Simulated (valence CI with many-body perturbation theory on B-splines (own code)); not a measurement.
# Lr LXXI: electric-dipole lines

Level of theory: relativistic CI+MBPT: five valence electrons over a frozen Dirac-Fock core [Ar] 3d10, a basis of 11 s, 11 p, 10 d, 8 f, 5 g, 2 h functions for each j, with the one-electron correlation potential Σ1 (screened to all orders), the two-electron term Σ2, the three-electron term Σ3, Breit, model QED; selected single and double excitations, second order for the rest, scaled by the run's own slope (own B-spline code, finite nucleus).

The last digits are not significant, and no measured levels were compared; by estimate large intervals hold to a few tenths of a per cent, small ones and those within an open d or f shell to about a per cent. Among the levels kept, up to 2200 cm⁻¹ of a level comes from second order outside the variational space, and about a tenth of that is noise between levels of different J, which matters for small intervals.

Lines 51 to 100 of 576 in falling wavelength, among levels below 1689.9 eV, chosen from the strongest by gf and those to the six lowest levels. Wavelengths and rates use the calculated energies. Electric multipoles are in the length gauge, E1 and E2 with the static RPA response of the core. Weak lines are less certain than strong ones. Lines between different terms over intervals too small for the method are left out, as are lines whose strength nearly cancels. The highest levels of a list are the least certain.

Levels are named by their leading jj configuration (3d3/2^4 stands for four electrons in 3d with j = 3/2), which in mixed levels can hold well under half, so a name can repeat and another be missing. Letters in brackets count levels of one name in rising energy.

| λ vac (nm) | Upper | Lower | A (s⁻¹) | S (a.u.) with core polarisation | S without |
| --- | --- | --- | --- | --- | --- |
| 6.553 | (4s 4p1/2^2 4p3/2 4d5/2) J=3/2 [b] | (4s^2 4p1/2 4p3/2 4d5/2) J=1/2 | 3.96e+10 | 2.20e-02 | 2.31e-02 |
| 6.520 | (4s 4p1/2^2 4p3/2^2) J=1/2 | (4s^2 4p1/2 4p3/2^2) J=1/2 | 9.10e+10 | 2.49e-02 | 2.62e-02 |
| 6.486 | (4s 4p1/2^2 4p3/2 4d5/2) J=3/2 [b] | (4s^2 4p1/2 4p3/2 4d5/2) J=3/2 [b] | 5.33e+10 | 2.87e-02 | 3.01e-02 |
| 6.475 | (4s 4p1/2^2 4d5/2^2) J=3/2 | (4s^2 4p1/2 4d5/2^2) J=5/2 | 7.68e+10 | 4.12e-02 | 4.32e-02 |
| 6.440 | (4s 4p1/2^2 4p3/2 4d5/2) J=3/2 [a] | (4s^2 4p1/2 4p3/2 4d5/2) J=5/2 [a] | 6.57e+10 | 3.46e-02 | 3.64e-02 |
| 6.379 | (4s 4p1/2^2 4d3/2 4d5/2) J=7/2 [b] | (4s^2 4p1/2 4d3/2 4d5/2) J=9/2 | 7.02e+10 | 7.20e-02 | 7.55e-02 |
| 6.371 | (4s 4p1/2^2 4p3/2 4f7/2) J=5/2 [b] | (4s^2 4p1/2 4p3/2 4f7/2) J=3/2 | 6.44e+10 | 4.93e-02 | 5.16e-02 |
| 6.364 | (4s 4p1/2^2 4d5/2^2) J=7/2 | (4s^2 4p1/2 4d5/2^2) J=9/2 | 8.39e+10 | 8.54e-02 | 8.97e-02 |
| 6.355 | (4s 4p1/2^2 4p3/2 4d5/2) J=7/2 [a] | (4s^2 4p1/2 4p3/2 4d5/2) J=9/2 | 3.00e+10 | 3.04e-02 | 3.19e-02 |
| 6.328 | (4s 4p1/2^2 4d3/2 4f5/2) J=9/2 | (4s^2 4p1/2 4d3/2 4f5/2) J=9/2 | 5.33e+10 | 6.67e-02 | 6.99e-02 |
| 6.313 | (4s 4p1/2^2 4p3/2 4f7/2) J=5/2 [b] | (4s^2 4p1/2 4p3/2 4f7/2) J=5/2 [b] | 5.77e+10 | 4.30e-02 | 4.51e-02 |
| 6.297 | (4s 4p1/2^2 4d5/2^2) J=7/2 | (4s^2 4p1/2 4d5/2^2) J=7/2 | 3.03e+10 | 2.99e-02 | 3.14e-02 |
| 6.248 | (4s 4p1/2^2 4p3/2 4f7/2) J=7/2 [b] | (4s^2 4p1/2 4p3/2 4f7/2) J=9/2 [b] | 6.72e+10 | 6.48e-02 | 6.79e-02 |
| 6.248 | (4s 4p1/2^2 4p3/2 4f5/2) J=7/2 [b] | (4s^2 4p1/2 4p3/2 4f5/2) J=9/2 | 8.24e+10 | 7.93e-02 | 8.32e-02 |
| 6.225 | (4s 4p1/2^2 4p3/2 4d5/2) J=5/2 [b] | (4s^2 4p1/2 4p3/2 4d5/2) J=7/2 [b] | 9.21e+10 | 6.58e-02 | 6.91e-02 |
| 6.208 | (4s 4p1/2^2 4p3/2 4f7/2) J=7/2 [b] | (4s^2 4p1/2 4p3/2 4f7/2) J=7/2 [b] | 4.08e+10 | 3.86e-02 | 4.05e-02 |
| 6.176 | (4s 4p1/2^2 4p3/2 4f7/2) J=9/2 [b] | (4s^2 4p1/2 4p3/2 4f7/2) J=11/2 | 9.13e+10 | 1.06e-01 | 1.11e-01 |
| 6.145 | (4s 4p1/2^2 4d3/2 4d5/2) J=5/2 [b] | (4s^2 4p1/2 4d3/2 4d5/2) J=7/2 | 4.63e+10 | 3.18e-02 | 3.34e-02 |
| 6.135 | (4s 4p1/2^2 4p3/2 4d5/2) J=5/2 [b] | (4s^2 4p1/2 4p3/2 4d5/2) J=5/2 [b] | 3.26e+10 | 2.23e-02 | 2.34e-02 |
| 6.106 | (4p1/2^2 4p3/2^3) J=3/2 | (4s 4p1/2 4p3/2^3) J=5/2 | 1.04e+11 | 4.69e-02 | 4.93e-02 |
| 6.102 | (4s 4p1/2 4p3/2^3) J=3/2 [b] | (4s^2 4p3/2^3) J=3/2 | 5.85e+10 | 2.62e-02 | 2.76e-02 |
| 6.101 | (4s 4p1/2^2 4p3/2^2) J=3/2 | (4s^2 4p1/2 4p3/2^2) J=5/2 | 1.05e+11 | 4.71e-02 | 4.95e-02 |
| 6.096 | (4s 4p1/2^2 4p3/2 4f7/2) J=7/2 [b] | (4s^2 4p1/2 4p3/2 4f7/2) J=5/2 [a] | 3.01e+10 | 2.69e-02 | 2.82e-02 |
| 6.049 | (4s 4p1/2^2 4p3/2 4f5/2) J=5/2 [b] | (4s^2 4p1/2 4p3/2 4f5/2) J=7/2 [a] | 4.28e+10 | 2.80e-02 | 2.94e-02 |
| 6.034 | (4s 4p1/2^2 4p3/2 4d5/2) J=7/2 [b] | (4s^2 4p1/2 4p3/2 4d5/2) J=9/2 | 6.83e+10 | 5.92e-02 | 6.22e-02 |
| 6.019 | (4s 4p1/2^2 4p3/2 4d3/2) J=5/2 [b] | (4s^2 4p1/2 4p3/2 4d3/2) J=7/2 | 1.01e+11 | 6.49e-02 | 6.81e-02 |
| 5.980 | (4s 4p1/2^2 4p3/2 4d3/2) J=3/2 [b] | (4s^2 4p1/2 4p3/2 4d3/2) J=5/2 [a] | 5.56e+10 | 2.35e-02 | 2.46e-02 |
| 5.977 | (4s 4p1/2^2 4p3/2 4f7/2) J=9/2 [b] | (4s^2 4p1/2 4p3/2 4f7/2) J=9/2 [a] | 3.12e+10 | 3.29e-02 | 3.45e-02 |
| 5.920 | (4s 4p1/2^2 4p3/2^2) J=1/2 | (4s^2 4p1/2 4p3/2^2) J=3/2 | 6.16e+08 | 1.26e-04 | 1.31e-04 |
| 5.887 | (4s 4p1/2 4p3/2^2 4d3/2) J=5/2 [e] | (4s^2 4p3/2^2 4d3/2) J=7/2 | 8.52e+10 | 5.15e-02 | 5.40e-02 |
| 5.871 | (4s 4p1/2^2 4p3/2^2) J=3/2 | (4s^2 4p1/2 4p3/2^2) J=3/2 | 3.52e+10 | 1.41e-02 | 1.48e-02 |
| 5.775 | (4s 4p1/2 4p3/2^2 4d3/2) J=3/2 [f] | (4s^2 4p3/2^2 4d3/2) J=5/2 | 5.90e+10 | 2.24e-02 | 2.36e-02 |
| 5.768 | (4s 4p1/2^2 4p3/2 4d5/2) J=7/2 [b] | (4s^2 4p1/2 4p3/2 4d5/2) J=7/2 [a] | 3.20e+10 | 2.43e-02 | 2.54e-02 |
| 5.371 | (4s 4p1/2 4p3/2^2 4d3/2) J=3/2 [a] | (4s 4p1/2 4p3/2^3) J=5/2 | 6.38e+10 | 1.95e-02 | 2.04e-02 |
| 5.105 | (4s^2 4p1/2 4p3/2 4d3/2) J=3/2 [a] | (4s^2 4p1/2 4p3/2^2) J=1/2 | 1.53e+10 | 4.01e-03 | 4.18e-03 |
| 5.104 | (4s^2 4p1/2 4p3/2 4d3/2) J=1/2 [a] | (4s^2 4p1/2 4p3/2^2) J=1/2 | 1.48e+10 | 1.94e-03 | 2.02e-03 |
| 4.909 | (4s^2 4p1/2 4p3/2 4d3/2) J=5/2 [a] | (4s^2 4p1/2 4p3/2^2) J=5/2 | 3.61e+10 | 1.26e-02 | 1.32e-02 |
| 4.877 | (4s^2 4p1/2 4p3/2 4d3/2) J=3/2 [a] | (4s^2 4p1/2 4p3/2^2) J=5/2 | 3.83e+10 | 8.78e-03 | 9.16e-03 |
| 4.748 | (4s^2 4p1/2 4d3/2 4f7/2) J=11/2 | (4s^2 4p1/2 4p3/2 4f7/2) J=11/2 | 4.93e+10 | 3.13e-02 | 3.26e-02 |
| 4.742 | (4s^2 4p1/2 4p3/2 4d3/2) J=7/2 | (4s^2 4p1/2 4p3/2^2) J=5/2 | 1.07e+10 | 4.49e-03 | 4.68e-03 |
| 4.729 | (4s^2 4p1/2 4p3/2 4d3/2) J=3/2 [a] | (4s^2 4p1/2 4p3/2^2) J=3/2 | 2.15e+10 | 4.49e-03 | 4.67e-03 |
| 4.729 | (4s^2 4p1/2 4p3/2 4d3/2) J=1/2 [a] | (4s^2 4p1/2 4p3/2^2) J=3/2 | 2.59e+10 | 2.70e-03 | 2.81e-03 |
| 4.721 | (4s^2 4p1/2^2 4d3/2) J=3/2 | (4s^2 4p1/2^2 4p3/2) J=3/2 | 6.20e+10 | 1.29e-02 | 1.34e-02 |
| 4.698 | (4s 4p1/2^2 4d3/2 4f5/2) J=7/2 | (4s 4p1/2^2 4d3/2 4d5/2) J=7/2 [b] | 4.53e+10 | 1.85e-02 | 1.93e-02 |
| 4.669 | (4s 4p1/2^2 4d3/2 4d5/2) J=7/2 [b] | (4s 4p1/2^2 4p3/2 4d5/2) J=7/2 [a] | 4.91e+10 | 1.97e-02 | 2.06e-02 |
| 4.656 | (4s^2 4p1/2 4d3/2 4d5/2) J=9/2 | (4s^2 4p1/2 4p3/2 4d5/2) J=9/2 | 6.23e+10 | 3.11e-02 | 3.23e-02 |
| 4.570 | (4s^2 4p1/2 4d3/2 4f5/2) J=9/2 | (4s^2 4p1/2 4d3/2 4d5/2) J=9/2 | 5.35e+10 | 2.52e-02 | 2.62e-02 |
| 4.459 | (4s^2 4p1/2 4p3/2 4d3/2) J=3/2 [b] | (4s^2 4p1/2 4p3/2^2) J=1/2 | 1.03e+10 | 1.80e-03 | 1.88e-03 |
| 4.442 | (4s^2 4p1/2 4p3/2 4d3/2) J=1/2 [b] | (4s^2 4p1/2 4p3/2^2) J=1/2 | 2.76e+09 | 2.39e-04 | 2.45e-04 |
| 4.430 | (4s 4p1/2^2 4d3/2 4d5/2) J=9/2 | (4s 4p1/2^2 4p3/2 4d5/2) J=9/2 | 8.01e+10 | 3.44e-02 | 3.58e-02 |

The calculation behind this took 5.4 min of wall time on one thread of Arm Neoverse V1. The host was shared with other jobs.
